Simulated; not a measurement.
Total energies of [Co(tn)2]2+ (C6H20CoN4²⁺) from the program at BLYP-D4/def2-TZVP, gas phase (1 Eh = 27.2114 eV = 2625.5 kJ/mol). The reference geometry is relaxed at PBE-D4/def2-SVP.

```csv
atom,x (Å),y (Å),z (Å)
Co1,0.2433,0.2451,-0.1580
N2,0.6118,-1.7620,0.0075
C3,1.1006,-2.1358,1.3792
C4,2.3573,-1.3692,1.7904
C5,2.1849,0.1218,2.0782
N6,1.8952,0.9247,0.8411
H7,-0.2067,-2.3504,-0.2229
H8,1.3288,-2.0561,-0.6789
H9,0.2725,-1.9455,2.0943
H10,1.3021,-3.2269,1.4100
H11,2.7386,-1.8399,2.7202
H12,3.1698,-1.5288,1.0449
H13,3.1018,0.5173,2.5631
H14,1.3504,0.2909,2.7909
H15,2.7282,0.8821,0.2274
H16,1.8332,1.9233,1.1033
N17,-1.5641,0.8180,0.6142
C18,-2.6963,0.5427,-0.3357
C19,-2.5075,1.2158,-1.6949
C20,-1.4018,0.6547,-2.5881
N21,-0.0239,0.9452,-2.0625
H22,-1.7812,0.3763,1.5236
H23,-1.5627,1.8315,0.8256
H24,-2.7781,-0.5588,-0.4505
H25,-3.6479,0.8856,0.1216
H26,-3.4626,1.1075,-2.2494
H27,-2.3830,2.3158,-1.5684
H28,-1.4980,1.0754,-3.6109
H29,-1.4974,-0.4471,-2.6876
H30,0.1226,1.9698,-2.0923
H31,0.6700,0.5772,-2.7353
```

```
           state                    geometry  energy (Eh)
charge 2 quartet                   reference  -1842.10957
charge 3 quintet                   reference  -1841.51245
charge 2 doublet  relaxed at PBE-D4/def2-SVP  -1842.11162
```

Single mean-field runs in def2-TZVP are fitted with def2-universal-jkfit.

Problem. Work out the vertical ionisation energy to the quintet.

Solution. E(charge 3 quintet) − E(charge 2 quartet) = -1841.51245 − (-1842.10957) = 0.59712 Eh = 16.25 eV. For comparison, −ε of the highest occupied level of the spin that leaves is 13.05 eV at this level, 3.20 eV less.

Problem. Which of the charge 2 states is lowest, and how far above it are the others?

Solution. The doublet, but by less than the method's error, so the order isn't settled. quartet: -1842.10957 − (-1842.11162) = 0.00205 Eh = 5.4 kJ/mol.

Timing: 3 timed runs behind this (BLYP-D4/def2-TZVP single point; inputs of 31 atoms) needed 11 to 13 s of wall time each, on one NVIDIA H100 GPU, with 2 threads of AMD EPYC 7R13. Launch command: `dft run in.yaml --threads 2 --pin off --events-out ev --progress --plain --max-ram 32768MiB --backend cuda --devices 0, --max-vram 18GiB`. The hosts and some GPUs were shared, and the program was a development build.
